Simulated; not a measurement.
A first, cheap relaxation of `CB(C)C=S`.

```yaml
crystal:
  periodic: [false, false, false]
  atoms:
    - {symbol: C, position_ang: [-1.393300, -0.312200, 0.439100]}
    - {symbol: B, position_ang: [0.026000, 0.111800, -0.063000]}
    - {symbol: C, position_ang: [1.225700, -0.770700, 0.412100]}
    - {symbol: C, position_ang: [0.357500, 1.295500, -1.090300]}
    - {symbol: S, position_ang: [-0.787700, 2.094800, -1.596200]}
    - {symbol: H, position_ang: [-1.889100, 0.609300, 0.964900]}
    - {symbol: H, position_ang: [-1.378000, -1.139100, 1.114100]}
    - {symbol: H, position_ang: [-2.033400, -0.504300, -0.456600]}
    - {symbol: H, position_ang: [1.266900, -0.803400, 1.576700]}
    - {symbol: H, position_ang: [2.219400, -0.331700, 0.103600]}
    - {symbol: H, position_ang: [1.148700, -1.797500, 0.035900]}
    - {symbol: H, position_ang: [1.314300, 1.492300, -1.406300]}
basis:
  gaussian: {orbitals: def2-SVP}
hamiltonian: {xc: pbe, dispersion: d4}
relax: {f_tol: 0.03, max_steps: 200}
```

```sh
$ dft run in.yaml --threads 4 --pin off --events-out ev --progress --plain --max-ram 10444MiB
```

Output, abridged:

```
Functional definition: PBE
mean field -14718.62665340 eV, -540.8995528690 hartree, gradient 1.7e-5 eV, S^2 0.000000; 1 other end points of the search recorded, 0 dependent functions left out
relax step   1: F+E_penalty+E_count = -14718.88017440 eV  Δ(F+E_penalty+E_count) = +0.000e0 eV  max|allowed force component| = 6.951e0 eV/Å  Δτ_max = 0.0000 Å  (49 SCF iters, accepted)
mean field -14719.51712601 eV, -540.9322771340 hartree, gradient 9.5e-6 eV, S^2 0.000000; 0 other end points of the search recorded, 0 dependent functions left out
relax step   2: F+E_penalty+E_count = -14719.76690739 eV  Δ(F+E_penalty+E_count) = -8.867e-1 eV  max|allowed force component| = 2.679e0 eV/Å  Δτ_max = 0.1307 Å  (29 SCF iters, accepted)
mean field -14719.67458867 eV, -540.9380637799 hartree, gradient 1.6e-5 eV, S^2 0.000000; 0 other end points of the search recorded, 0 dependent functions left out
relax step   3: F+E_penalty+E_count = -14719.92057481 eV  Δ(F+E_penalty+E_count) = -1.537e-1 eV  max|allowed force component| = 8.349e-1 eV/Å  Δτ_max = 0.1502 Å  (30 SCF iters, accepted)
mean field -14719.58782983 eV, -540.9348754514 hartree, gradient 2.2e-5 eV, S^2 0.000000; 0 other end points of the search recorded, 0 dependent functions left out
relax step   4: F+E_penalty+E_count = -14719.83244489 eV  Δ(F+E_penalty+E_count) = +8.813e-2 eV  max|allowed force component| = 1.534e0 eV/Å  Δτ_max = 0.1542 Å  (33 SCF iters, rejected (line search))
mean field -14719.70252575 eV, -540.9390904486 hartree, gradient 1.3e-5 eV, S^2 0.000000; 0 other end points of the search recorded, 0 dependent functions left out
relax step   5: F+E_penalty+E_count = -14719.94849466 eV  Δ(F+E_penalty+E_count) = -2.792e-2 eV  max|allowed force component| = 3.623e-1 eV/Å  Δτ_max = 0.0756 Å  (30 SCF iters, accepted)
mean field -14719.71508809 eV, -540.9395521059 hartree, gradient 8.0e-6 eV, S^2 0.000000; 0 other end points of the search recorded, 0 dependent functions left out
relax step   6: F+E_penalty+E_count = -14719.96140626 eV  Δ(F+E_penalty+E_count) = -1.291e-2 eV  max|allowed force component| = 1.812e-1 eV/Å  Δτ_max = 0.1000 Å  (30 SCF iters, accepted)
mean field -14719.72268904 eV, -540.9398314357 hartree, gradient 2.1e-5 eV, S^2 0.000000; 0 other end points of the search recorded, 0 dependent functions left out
relax step   7: F+E_penalty+E_count = -14719.96920830 eV  Δ(F+E_penalty+E_count) = -7.802e-3 eV  max|allowed force component| = 1.376e-1 eV/Å  Δτ_max = 0.0610 Å  (28 SCF iters, accepted)
mean field -14719.74177721 eV, -540.9405329130 hartree, gradient 1.1e-5 eV, S^2 0.000000; 0 other end points of the search recorded, 0 dependent functions left out
relax step   8: F+E_penalty+E_count = -14719.98861141 eV  Δ(F+E_penalty+E_count) = -1.940e-2 eV  max|allowed force component| = 4.702e-1 eV/Å  Δτ_max = 0.1927 Å  (29 SCF iters, accepted)
mean field -14719.75971402 eV, -540.9411920788 hartree, gradient 1.8e-5 eV, S^2 0.000000; 0 other end points of the search recorded, 0 dependent functions left out
relax step   9: F+E_penalty+E_count = -14720.00656294 eV  Δ(F+E_penalty+E_count) = -1.795e-2 eV  max|allowed force component| = 5.331e-1 eV/Å  Δτ_max = 0.1961 Å  (28 SCF iters, accepted)
mean field -14719.79283182 eV, -540.9424091356 hartree, gradient 1.4e-5 eV, S^2 0.000000; 0 other end points of the search recorded, 0 dependent functions left out
relax step  10: F+E_penalty+E_count = -14720.04202977 eV  Δ(F+E_penalty+E_count) = -3.547e-2 eV  max|allowed force component| = 2.723e-1 eV/Å  Δτ_max = 0.2000 Å  (29 SCF iters, accepted)
mean field -14719.81085836 eV, -540.9430715985 hartree, gradient 2.7e-5 eV, S^2 0.000000; 0 other end points of the search recorded, 0 dependent functions left out
relax step  11: F+E_penalty+E_count = -14720.06014174 eV  Δ(F+E_penalty+E_count) = -1.811e-2 eV  max|allowed force component| = 3.827e-1 eV/Å  Δτ_max = 0.2000 Å  (34 SCF iters, accepted)
mean field -14719.83317946 eV, -540.9438918839 hartree, gradient 8.7e-6 eV, S^2 0.000000; 0 other end points of the search recorded, 0 dependent functions left out
relax step  12: F+E_penalty+E_count = -14720.08108517 eV  Δ(F+E_penalty+E_count) = -2.094e-2 eV  max|allowed force component| = 6.364e-1 eV/Å  Δτ_max = 0.1949 Å  (35 SCF iters, accepted)
mean field -14719.84736102 eV, -540.9444130466 hartree, gradient 2.2e-5 eV, S^2 0.000000; 0 other end points of the search recorded, 0 dependent functions left out
relax step  13: F+E_penalty+E_count = -14720.09609612 eV  Δ(F+E_penalty+E_count) = -1.501e-2 eV  max|allowed force component| = 4.180e-1 eV/Å  Δτ_max = 0.0970 Å  (29 SCF iters, accepted)
mean field -14719.86688927 eV, -540.9451306967 hartree, gradient 1.7e-5 eV, S^2 0.000000; 0 other end points of the search recorded, 0 dependent functions left out
relax step  14: F+E_penalty+E_count = -14720.11822548 eV  Δ(F+E_penalty+E_count) = -2.213e-2 eV  max|allowed force component| = 1.599e-1 eV/Å  Δτ_max = 0.1908 Å  (29 SCF iters, accepted)
mean field -14719.86913693 eV, -540.9452132965 hartree, gradient 9.7e-6 eV, S^2 0.000000; 0 other end points of the search recorded, 0 dependent functions left out
relax step  15: F+E_penalty+E_count = -14720.12202656 eV  Δ(F+E_penalty+E_count) = -3.801e-3 eV  max|allowed force component| = 7.211e-1 eV/Å  Δτ_max = 0.1987 Å  (36 SCF iters, accepted)
mean field -14719.87826047 eV, -540.9455485803 hartree, gradient 1.9e-5 eV, S^2 0.000000; 0 other end points of the search recorded, 0 dependent functions left out
relax step  16: F+E_penalty+E_count = -14720.13247588 eV  Δ(F+E_penalty+E_count) = -1.045e-2 eV  max|allowed force component| = 3.785e-1 eV/Å  Δτ_max = 0.0675 Å  (30 SCF iters, accepted)
mean field -14719.88359556 eV, -540.9457446414 hartree, gradient 5.2e-6 eV, S^2 0.000000; 0 other end points of the search recorded, 0 dependent functions left out
relax step  17: F+E_penalty+E_count = -14720.13907265 eV  Δ(F+E_penalty+E_count) = -6.597e-3 eV  max|allowed force component| = 1.322e-1 eV/Å  Δτ_max = 0.1049 Å  (30 SCF iters, accepted)
mean field -14719.88516856 eV, -540.9458024479 hartree, gradient 1.0e-5 eV, S^2 0.000000; 0 other end points of the search recorded, 0 dependent functions left out
relax step  18: F+E_penalty+E_count = -14720.14069900 eV  Δ(F+E_penalty+E_count) = -1.626e-3 eV  max|allowed force component| = 1.574e-1 eV/Å  Δτ_max = 0.0476 Å  (30 SCF iters, accepted)
mean field -14719.88708141 eV, -540.9458727440 hartree, gradient 1.3e-5 eV, S^2 0.000000; 0 other end points of the search recorded, 0 dependent functions left out
relax step  19: F+E_penalty+E_count = -14720.14367613 eV  Δ(F+E_penalty+E_count) = -2.977e-3 eV  max|allowed force component| = 1.026e-1 eV/Å  Δτ_max = 0.0992 Å  (30 SCF iters, accepted)
mean field -14719.88994111 eV, -540.9459778359 hartree, gradient 9.7e-6 eV, S^2 0.000000; 0 other end points of the search recorded, 0 dependent functions left out
relax step  20: F+E_penalty+E_count = -14720.14558955 eV  Δ(F+E_penalty+E_count) = -1.913e-3 eV  max|allowed force component| = 5.396e-2 eV/Å  Δτ_max = 0.0651 Å  (30 SCF iters, accepted)
mean field -14719.88940959 eV, -540.9459583030 hartree, gradient 1.1e-5 eV, S^2 0.000000; 0 other end points of the search recorded, 0 dependent functions left out
relax step  21: F+E_penalty+E_count = -14720.14536676 eV  Δ(F+E_penalty+E_count) = +2.228e-4 eV  max|allowed force component| = 1.898e-1 eV/Å  Δτ_max = 0.0829 Å  (30 SCF iters, rejected (line search))
mean field -14719.89012543 eV, -540.9459846097 hartree, gradient 1.1e-5 eV, S^2 0.000000; 0 other end points of the search recorded, 0 dependent functions left out
relax step  22: F+E_penalty+E_count = -14720.14612531 eV  Δ(F+E_penalty+E_count) = -5.358e-4 eV  max|allowed force component| = 5.509e-2 eV/Å  Δτ_max = 0.0415 Å  (31 SCF iters, accepted)
mean field -14719.89089625 eV, -540.9460129367 hartree, gradient 1.1e-5 eV, S^2 0.000000; 0 other end points of the search recorded, 0 dependent functions left out
relax step  23: F+E_penalty+E_count = -14720.14692000 eV  Δ(F+E_penalty+E_count) = -7.947e-4 eV  max|allowed force component| = 5.405e-2 eV/Å  Δτ_max = 0.0397 Å  (31 SCF iters, accepted)
mean field -14719.89109188 eV, -540.9460201260 hartree, gradient 1.1e-5 eV, S^2 0.000000; 0 other end points of the search recorded, 0 dependent functions left out
relax step  24: F+E_penalty+E_count = -14720.14723659 eV  Δ(F+E_penalty+E_count) = -3.166e-4 eV  max|allowed force component| = 6.719e-2 eV/Å  Δτ_max = 0.0272 Å  (31 SCF iters, accepted)
mean field -14719.89061816 eV, -540.9460027170 hartree, gradient 1.1e-5 eV, S^2 0.000000; 0 other end points of the search recorded, 0 dependent functions left out
relax step  25: F+E_penalty+E_count = -14720.14699496 eV  Δ(F+E_penalty+E_count) = +2.416e-4 eV  max|allowed force component| = 1.487e-1 eV/Å  Δτ_max = 0.0671 Å  (30 SCF iters, rejected (line search))
mean field -14719.89150124 eV, -540.9460351697 hartree, gradient 1.1e-5 eV, S^2 0.000000; 0 other end points of the search recorded, 0 dependent functions left out
relax step  26: F+E_penalty+E_count = -14720.14782990 eV  Δ(F+E_penalty+E_count) = -5.933e-4 eV  max|allowed force component| = 4.753e-2 eV/Å  Δτ_max = 0.0327 Å  (31 SCF iters, accepted)
mean field -14719.89157087 eV, -540.9460377288 hartree, gradient 1.1e-5 eV, S^2 0.000000; 0 other end points of the search recorded, 0 dependent functions left out
relax step  27: F+E_penalty+E_count = -14720.14819005 eV  Δ(F+E_penalty+E_count) = -3.601e-4 eV  max|allowed force component| = 5.787e-2 eV/Å  Δτ_max = 0.0466 Å  (31 SCF iters, accepted)
mean field -14719.89161110 eV, -540.9460392070 hartree, gradient 1.1e-5 eV, S^2 0.000000; 0 other end points of the search recorded, 0 dependent functions left out
relax step  28: F+E_penalty+E_count = -14720.14833297 eV  Δ(F+E_penalty+E_count) = -1.429e-4 eV  max|allowed force component| = 5.626e-2 eV/Å  Δτ_max = 0.0215 Å  (31 SCF iters, accepted)
mean field -14719.89177308 eV, -540.9460451596 hartree, gradient 1.1e-5 eV, S^2 0.000000; 0 other end points of the search recorded, 0 dependent functions left out
relax step  29: F+E_penalty+E_count = -14720.14854970 eV  Δ(F+E_penalty+E_count) = -2.167e-4 eV  max|allowed force component| = 3.585e-2 eV/Å  Δτ_max = 0.0268 Å  (31 SCF iters, accepted)
mean field -14719.89187043 eV, -540.9460487373 hartree, gradient 1.1e-5 eV, S^2 0.000000; 0 other end points of the search recorded, 0 dependent functions left out
relax step  30: F+E_penalty+E_count = -14720.14870479 eV  Δ(F+E_penalty+E_count) = -1.551e-4 eV  max|allowed force component| = 1.257e-2 eV/Å  Δτ_max = 0.0273 Å  (31 SCF iters, accepted)
mean field -14719.89187939 eV, -540.9460490665 hartree, gradient 1.1e-5 eV, S^2 0.000000; 0 other end points of the search recorded, 0 dependent functions left out
relax step  31: F+E_penalty+E_count = -14720.14869098 eV  Δ(F+E_penalty+E_count) = +1.381e-5 eV  max|allowed force component| = 3.852e-2 eV/Å  Δτ_max = 0.0381 Å  (30 SCF iters, rejected (line search))
mean field -14719.89184963 eV, -540.9460479727 hartree, gradient 1.1e-5 eV, S^2 0.000000; 0 other end points of the search recorded, 0 dependent functions left out
relax step  32: F+E_penalty+E_count = -14720.14861150 eV  Δ(F+E_penalty+E_count) = +9.328e-5 eV  max|allowed force component| = 5.194e-2 eV/Å  Δτ_max = 0.0187 Å  (31 SCF iters, rejected (line search))
mean field -14719.89195902 eV, -540.9460519928 hartree, gradient 1.1e-5 eV, S^2 0.000000; 0 other end points of the search recorded, 0 dependent functions left out
relax step  33: F+E_penalty+E_count = -14720.14874847 eV  Δ(F+E_penalty+E_count) = -4.368e-5 eV  max|allowed force component| = 1.028e-2 eV/Å  Δτ_max = 0.0089 Å  (32 SCF iters, accepted)
mean field -14719.89200992 eV, -540.9460538634 hartree, gradient 1.1e-5 eV, S^2 0.000000; 0 other end points of the search recorded, 0 dependent functions left out
relax step  34: F+E_penalty+E_count = -14720.14882828 eV  Δ(F+E_penalty+E_count) = -7.982e-5 eV  max|allowed force component| = 1.274e-2 eV/Å  Δτ_max = 0.0320 Å  (30 SCF iters, accepted)
mean field -14719.89200992 eV, -540.9460538634 hartree, gradient 1.1e-5 eV, S^2 0.000000; 1 other end points of the search recorded, 0 dependent functions left out
Total energy: -14720.14886070 eV, -540.9554929555 hartree
Atom 0 at    -1.416557    -0.177112     0.496836 Å, force     0.000364    -0.001218     0.001273 eV/Å
Atom 1 at     0.033517     0.128629    -0.068224 Å, force     0.002463     0.002110     0.005910 eV/Å
Atom 2 at     1.253108    -0.818649     0.294066 Å, force     0.000902    -0.005405     0.003317 eV/Å
Atom 3 at     0.276450     1.408587    -0.911066 Å, force     0.001638     0.000738     0.007197 eV/Å
Atom 4 at     0.033599     0.863701    -2.444451 Å, force    -0.001823    -0.002779    -0.009138 eV/Å
Atom 5 at    -1.422524     0.135421     1.567509 Å, force    -0.002277    -0.002122    -0.006489 eV/Å
Atom 6 at    -1.646964    -1.262545     0.490449 Å, force    -0.000527     0.005200     0.000552 eV/Å
Atom 7 at    -2.233871     0.372443    -0.008360 Å, force     0.002093    -0.002542     0.002711 eV/Å
Atom 8 at     1.514009    -0.625942     1.361233 Å, force    -0.001852    -0.001435    -0.012743 eV/Å
Atom 9 at     2.167805    -0.648338    -0.305551 Å, force    -0.005306    -0.002597     0.004765 eV/Å
Atom 10 at     0.973093    -1.891242     0.235982 Å, force     0.004482     0.009753     0.001591 eV/Å
Atom 11 at     0.545334     2.459847    -0.674423 Å, force    -0.000158     0.000296     0.001055 eV/Å
Dipole moment:     0.046737     0.108240     0.293807 e Å
```

Hardware: 4 threads of an Arm Neoverse V1 on a shared host. Wall time 39 s, peak host memory 0.15 GiB.
